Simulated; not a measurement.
Someone proposes this structure and relaxes it. [TaCl4]+ (intended: SMILES [Cl][Ta+]([Cl])([Cl])[Cl]), every atom displaced at random, sigma 0.30 A.

```xyz
5

Ta    -0.1497    -0.1737    -0.4090
Cl     2.1093    -0.8438    -0.9596
Cl     0.7415     0.6566     2.2526
Cl    -1.2789     1.9075    -0.7833
Cl    -1.4222    -1.5466    -0.1006
```
Charge +1, spin multiplicity 1.

Q: Does this structure survive relaxation with PBE0/def2-TZVP with def2 ECPs, restricted, and what comes out?

A: After 6 energy evaluations the energy has fallen by 5.31 eV and the intended bonds are there. The end point (Td): minimum.

Final geometry:
```xyz
5

Ta     0.0001     0.0001     0.0000
Cl     1.8066    -0.5869    -1.1274
Cl     0.5601     0.5076     2.0756
Cl    -0.9304     1.7572    -0.9623
Cl    -1.4364    -1.6780     0.0142
```

Spin–orbit coupling is left out, which matters for heavy atoms. Bonds are judged by distance (1.2 times the sum of covalent radii, 1.32 for bridging hydrogen, 1.5 where pieces are held stiffly; atoms across a flat four-ring of two O, N, S or halogen bridges, and doubly bridged s-block atoms, are not joined).
